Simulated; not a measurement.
Species: Co. Configuration: [Ar] 3d7 4s2.

Method: non-relativistic Kohn-Sham, PBEsol, spin-polarised, spherical densities, point nucleus; open shells are filled with parallel spins first; computed with a radial shooting solver on a logarithmic mesh with Libxc functionals.

Energy parts (eV):
part                      energy
total                 -37585.827
kinetic                37553.658
electron-nucleus      -89608.607
Hartree                16038.329
exchange-correlation   -1569.207

Orbitals (lengths in bohr, moments of r in powers of bohr; <r^-3> diverges for s and p1/2; r(90%) holds 90 % of the orbital's charge):
orbital  occ.  eigenvalue (eV)      <r>  r(90%)     <r^2>  <r^-3>
1s up       1        -7508.233  0.05695   0.101  0.004347       -
1s down     1        -7508.227  0.05694   0.101  0.004347       -
2s up       1        -882.5030   0.2591   0.401   0.07916       -
2s down     1        -880.8651   0.2588   0.400   0.07897       -
2p up       3        -766.3281   0.2265   0.371   0.06296   526.6
2p down     3        -765.1057   0.2262   0.370   0.06276   527.8
3s up       1        -100.9680   0.7828    1.17    0.7078       -
3s down     1         -97.7000   0.7851    1.18    0.7124       -
3p up       3         -66.2990   0.8190    1.26    0.7917   66.48
3p down     3         -63.0842   0.8231    1.27    0.8009   65.64
3d up       5          -9.7448    1.041    1.82     1.452   6.050
3d down     2          -6.8620    1.105    1.98     1.688   5.711
4s up       1          -5.6272    2.866    4.39     9.578       -
4s down     1          -5.1029    2.995    4.60     10.47       -
4p up       0          -1.3631    4.244    6.83     21.86   1.959
4p down     0          -1.2063    4.510    7.28     24.72   1.596

The highest occupied level is 4s down at -5.103 eV. The spin density at the nucleus is 0.035 e/bohr^3 (1s -0.027, 2s -1.378, 3s 0.744, 4s 0.695), a Fermi contact field of 1.82 T. Summed over all electrons, <r^2> = 37.43 bohr^2, which gives a Langevin (diamagnetic) susceptibility term of -29.6 x 10^-6 cm^3/mol. For comparison, the ionisation energy in NIST's Atomic Spectra Database is 7.881 eV (measured). In exact Kohn-Sham theory the highest level is minus the ionisation energy, but local and semilocal functionals leave it too shallow, through self-interaction and a potential that decays too fast; potentials with the right tail come closer. The density falls to 0.001 e/bohr^3 at r = 4.40 bohr. Virial ratio -V/T = 2.00086.

Cost: the calculation behind this took 0.22 s (wall time) on one thread (processor not recorded).
